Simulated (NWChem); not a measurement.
Molecule: C₂H₄GeO₂; SMILES C1=C[O][GeH2][O]1

```xyz
9

C      0.0000    -0.6703     1.6118
C      0.0000     0.6703     1.6118
O      0.0000     1.3034     0.3948
Ge     0.0000     0.0000    -0.8523
O      0.0000    -1.3034     0.3948
H      0.0000    -1.3170     2.4892
H      0.0000     1.3170     2.4892
H     -1.2924     0.0000    -1.6811
H      1.2924     0.0000    -1.6811
```
Atoms are numbered in this order, from 1.

Program: NWChem. Pople sets run with spherical d functions. All runs use the structure optimised with PBE0/def2-SVP. Level M06-2X/6-31G*: energy and gradient on several grids; changes count from the extra-fine grid, which is no exact limit either.

| grid | size of the energy change (μHa) | largest change of a gradient component (μHa/bohr) |
|---|---|---|
| xcoarse | 30000 | 8000 |
| coarse | 1000 | 700 |
| medium | 40 | 200 |
| fine | 10 | 50 |
| xfine | < 10 | < 30 |
